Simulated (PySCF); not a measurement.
Species: C7H9P.
Bonds: C1–C2, C2–C3 (double), C3–P4, P4–C5, C5–C6, C6–C7, P4–C8, C1–C8 (double), C5–C7. Hydrogens: H9 on C1; H10 on C2; H11 on C3; H12 on C5; H13, H14 on C6; H15, H16 on C7; H17 on C8.

Definitions: NICS(0) = −σiso at the ring centroid; NICS(1) = −σiso and NICS(1)zz = −σzz at ±1 Å along the ring normal z. Level: GIAO PBE0/pcSseg-1 (PySCF, non-relativistic, gas phase) on the GFN2-xTB geometry, one conformer.

Rings: 1. C1–C2–C3–P4–C8; 2. C5–C6–C7.

```csv
set,NICS(0),"NICS(1), two faces","NICS(1)zz, two faces"
P,-4.2,-5.7 / -6.0,-12.0 / -11.3
Q,-43.3,-8.7 / -8.5,-23.7 / -22.3
```

Q: Which set (ppm) belongs to which ring?

A: P = 1, Q = 2.
- 1 (5-membered ring with P; bonds drawn aromatic by RDKit's count): mean NICS(1)zz -11.7 ppm, shielded. A hydrogen on C5, outside the ring, lies 1.96 Å from a NICS(1) probe.
- 2 (3-membered carbocycle; formal bonds all single): mean NICS(1)zz -23.0 ppm, shielded. C5, C6, C7 have four or more neighbours, so the value isn't read as a sign of a π ring current.

Q: How do the rings differ in shape?

A: 
```tsv
ring	bond lengths (Å)	rms pucker (Å)	HOMA	nearest outside atom to a NICS(1) probe (Å)
1	1.441, 1.345, 1.805, 1.805, 1.345	0.04	0.12	hydrogen 1.96
2	1.501, 1.493, 1.501	0.00	–	hydrogen 1.45
```

HOMA = 1 − mean of α(R − Ropt)² over the ring bonds, with Krygowski's 1993 parameters (CC: Ropt 1.388 Å, α 257.7 Å⁻²; CP: Ropt 1.698 Å, α 118.91 Å⁻²). A dash marks a ring with a four-coordinate atom, a triple bond, no multiple bond or a kind of bond without parameters.

Shape of the structure used: `[cH:1]1[cH:2][cH:3][p:4]([CH:5]2[CH2:6][CH2:7]2)[cH:8]1`: C3–P4–C5–C6 169°.

Cost: the PBE0/pcSseg-1 NMR shielding run behind this (17 atoms in its input) took 28 s of wall time on one thread of Arm Neoverse V2, with a peak memory of 0.76 GiB. The host was shared with other jobs.
